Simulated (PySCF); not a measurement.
Si, charge +1, doublet.

PySCF was given this input:
```python
from pyscf import gto, scf, dft, solvent

mol = gto.Mole()
mol.atom = '''
    Si    0.00000000    0.00000000    0.00000000
'''
mol.basis = '6-31g'
mol.charge = 1
mol.spin = 1
mol.verbose = 3
mol.build()

mf = dft.UKS(mol)
mf.xc = 'pbe'
mf = mf.ddCOSMO()
mf.with_solvent.eps = 2.3741
mf.kernel()
mf.analyze()
```

**Question.** What does this run give for the number of basis functions, HOMO energy, total energy, <S^2>?

**Answer.** 
- number of basis functions = 13
- HOMO energy = -8.71 eV
- total energy = -288.9645 Eh
- <S^2> = 0.750

These values belong to the state on which the SCF converged, which isn't shown to be the lowest.
